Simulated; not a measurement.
Species: the seaborgium ion Sg3+. Configuration: [Rn] 5f14 6d3.

Calculated with a radial shooting solver on a logarithmic mesh with Libxc functionals: scalar-relativistic Kohn-Sham, LDA (Slater exchange, Perdew-Wang correlation), spin-polarised, spherical densities, finite nucleus; open shells are filled with parallel spins first (spin-orbit coupling, left out, can overturn this in heavy ions); Fermi nuclear charge, rms radius 5.97 fm (estimated from 0.836 A^(1/3) + 0.57 fm).

Energy parts (eV):
| part | energy |
|---|---|
| total | -1100249.58 |
| kinetic | 1393252.08 |
| electron-nucleus | -2873686.09 |
| Hartree | 396362.45 |
| exchange-correlation | -16178.01 |

Orbitals (lengths in bohr, moments of r in powers of bohr; <r^-3> diverges for s and p1/2):
| orbital | occ. | eigenvalue (eV) | <r^-3> | <r^2> |
|---|---|---|---|---|
| 1s down | 1 | -165610.4 | - | 0.0001704 |
| 1s up | 1 | -165610.3 | - | 0.0001704 |
| 2s up | 1 | -32850.14 | - | 0.002495 |
| 2s down | 1 | -32850.07 | - | 0.002495 |
| 2p up | 3 | -25625.57 | 89150 | 0.002456 |
| 2p down | 3 | -25625.50 | 89150 | 0.002456 |
| 3s up | 1 | -8680.077 | - | 0.01611 |
| 3s down | 1 | -8680.047 | - | 0.01611 |
| 3p up | 3 | -6734.796 | 22900 | 0.01855 |
| 3p down | 3 | -6734.766 | 22900 | 0.01855 |
| 3d up | 5 | -5408.112 | 2178 | 0.01570 |
| 3d down | 5 | -5408.062 | 2178 | 0.01570 |
| 4s up | 1 | -2413.840 | - | 0.07237 |
| 4s down | 1 | -2413.781 | - | 0.07237 |
| 4p up | 3 | -1782.543 | 6476 | 0.08885 |
| 4p down | 3 | -1782.484 | 6476 | 0.08885 |
| 4d up | 5 | -1277.334 | 576.0 | 0.09579 |
| 4d down | 5 | -1277.267 | 576.0 | 0.09578 |
| 4f up | 7 | -786.3898 | 134.5 | 0.08824 |
| 4f down | 7 | -786.3272 | 134.5 | 0.08823 |
| 5s up | 1 | -607.1199 | - | 0.2858 |
| 5s down | 1 | -606.9892 | - | 0.2858 |
| 5p up | 3 | -399.9929 | 1771 | 0.3766 |
| 5p down | 3 | -399.8713 | 1771 | 0.3765 |
| 5d up | 5 | -221.3015 | 135.2 | 0.4967 |
| 5d down | 5 | -221.1621 | 135.2 | 0.4962 |
| 6s up | 1 | -119.2143 | - | 1.303 |
| 6s down | 1 | -118.4753 | - | 1.292 |
| 6p up | 3 | -68.9129 | 296.9 | 2.076 |
| 6p down | 3 | -67.5562 | 303.7 | 2.047 |
| 5f up | 7 | -58.0289 | 19.77 | 0.8828 |
| 5f down | 7 | -57.6380 | 19.94 | 0.8698 |
| 6d up | 3 | -30.2746 | 12.22 | 4.411 |
| 6d down | 0 | -28.3330 | 12.44 | 4.456 |

The highest occupied level is 6d up at -30.275 eV. For comparison, the ionisation energy in NIST's Atomic Spectra Database is 35.5 eV (semi-empirical). In exact Kohn-Sham theory the highest level is minus the ionisation energy, but local and semilocal functionals leave it too shallow, through self-interaction and a potential that decays too fast; potentials with the right tail come closer. The spin density at the nucleus is -78.05 e/bohr^3 (1s -0.70, 2s -3.59, 3s 1.05, 4s 1.31, 5s 0.38, 6s -76.51). Spin moment in Bohr magnetons: 3. The density falls to 0.001 e/bohr^3 at r = 3.62 bohr. The electron density at the nucleus is 2.33e+07 e/bohr^3 (large components only). Summed over all electrons, <r^2> = 51.45 bohr^2, which gives a Langevin (diamagnetic) susceptibility term of -40.8 x 10^-6 cm^3/mol.

Cost: the calculation behind this took 0.31 s on one thread (processor not recorded).
